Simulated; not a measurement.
Born–Oppenheimer molecular dynamics of CH4Cl2Sn (8 atoms, charge 0, multiplicity 1). It starts at the highest image of a converged band. Of that band: Neighbouring images differ by up to 1.5 eV, so the band resolves the path poorly. A vibrational analysis at the climbing image gives one clearly imaginary mode, 981i cm⁻¹: a first-order saddle point.

The calculation used an electronic-structure code, RKS PBE0/def2-SVP.

```yaml
ensemble: NVE (velocity Verlet)
time_step: 0.5 fs
steps_asked: 200
starting_velocities_drawn_for: 300 K
seed: 5747
```

First frame:

```xyz
8
Properties=species:S:1:pos:R:3
Sn -0.414 0.050 0.425
H 0.839 0.263 1.687
Cl 2.185 -0.374 0.743
Cl -0.557 1.760 -1.211
C -1.012 -1.702 -0.672
H -0.788 -2.599 -0.080
H -2.088 -1.645 -0.888
H -0.444 -1.711 -1.613
```

**Question.** What does the run give?

**Answer.** The run went to its last step.

```
steps done                                               : 200
time covered                                             : 100 fs
mean temperature over the second half                    : 1493 K
spread of the potential energy over the second half      : 42.9 meV per atom
mean potential energy of the second half above the start : -115.7 meV per atom
```

The conserved energy stayed within 0.092 meV per atom of its start (net change 0.00013 meV per atom), so the integration is sound. The kinetic energy rose, since the run started high on the potential surface and went downhill. A run of 0.1 ps of so small a system gives no equilibrium averages. The orbitals stay closed-shell, which can raise the energy where a bond breaks towards radicals; this wasn't checked here.

**Question.** What happens to the structure?

**Answer.** Between its relaxed ends the band would form H2–Cl3 and break Sn1–H2. These pairs go: H2–Cl3 1.76 → 4.16 Å, Sn1–H2 1.79 → 1.70 Å. In the last frame they stand as before the step (other bonds may differ from the relaxed reactants and products). It ends as one piece, CH4Cl2Sn. Pairs count as bonded within 1.25 times the sum of covalent radii (0.12 Å more for H–H). The details hang on the random start.

**Question.** How do temperature and energy run in time?

**Answer.** 
| time (fs) | T (K) | potential energy less start (eV) | conserved less start (meV/atom) |
| --- | --- | --- | --- |
| 0 | 300 | 0.000 | 0.00 |
| 3 | 228 | 0.056 | 0.07 |
| 6 | 190 | 0.086 | 0.03 |
| 9 | 172 | 0.100 | 0.07 |
| 12 | 257 | 0.034 | 0.06 |
| 15 | 421 | -0.093 | 0.07 |
| 18 | 750 | -0.348 | 0.09 |
| 21 | 1281 | -0.761 | -0.01 |
| 24 | 1700 | -1.086 | -0.04 |
| 27 | 1827 | -1.185 | -0.06 |
| 30 | 1718 | -1.100 | 0.01 |
| 33 | 1633 | -1.034 | 0.01 |
| 36 | 1554 | -0.973 | -0.03 |
| 39 | 1315 | -0.787 | 0.01 |
| 42 | 1038 | -0.572 | 0.05 |
| 45 | 945 | -0.500 | 0.05 |
| 48 | 1042 | -0.575 | 0.02 |
| 51 | 1205 | -0.702 | 0.02 |
| 54 | 1407 | -0.858 | 0.04 |
| 57 | 1668 | -1.061 | -0.01 |
| 60 | 1843 | -1.197 | -0.01 |
| 63 | 1859 | -1.209 | -0.06 |
| 66 | 1551 | -0.971 | -0.03 |
| 69 | 1103 | -0.623 | 0.03 |
| 72 | 814 | -0.399 | 0.03 |
| 75 | 727 | -0.331 | 0.07 |
| 78 | 1024 | -0.561 | 0.05 |
| 81 | 1581 | -0.994 | -0.03 |
| 84 | 1990 | -1.311 | -0.06 |
| 87 | 2140 | -1.427 | -0.03 |
| 90 | 2129 | -1.419 | -0.05 |
| 93 | 1894 | -1.237 | -0.05 |
| 96 | 1397 | -0.850 | 0.06 |
| 99 | 984 | -0.530 | 0.00 |

Run time: 9.1 min on 2 threads of Arm Neoverse V1, with other jobs on the host, peak memory 0.22 GiB.
